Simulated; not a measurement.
Input:

Input:
```yaml
crystal:
  periodic: [false, false, false]
  atoms:
    - {symbol: F, position_ang: [1.00312475, -0.21259832, 1.66046507]}
    - {symbol: C, position_ang: [0.82365139, -0.30798279, 0.44756352]}
    - {symbol: C, position_ang: [-0.29770210, 0.08564303, -0.33800353]}
    - {symbol: F, position_ang: [-0.23531034, 1.15498915, -1.00873377]}
    - {symbol: F, position_ang: [-1.11844727, -0.79416432, -0.72477130]}
basis:
  gaussian:
    orbitals: cc-pVTZ-DK
total_charge: 1
magnetization: {spin_polarized: false}
correlation: {method: ccsd_t, electrons: outside_noble_gas}
```

Problem. What final total energy does it print?

Solution. -375.05386 Eh (X2C-CCSD(T)/cc-pVTZ-DK). The basis has 150 functions. The run takes very roughly 40 core-seconds.
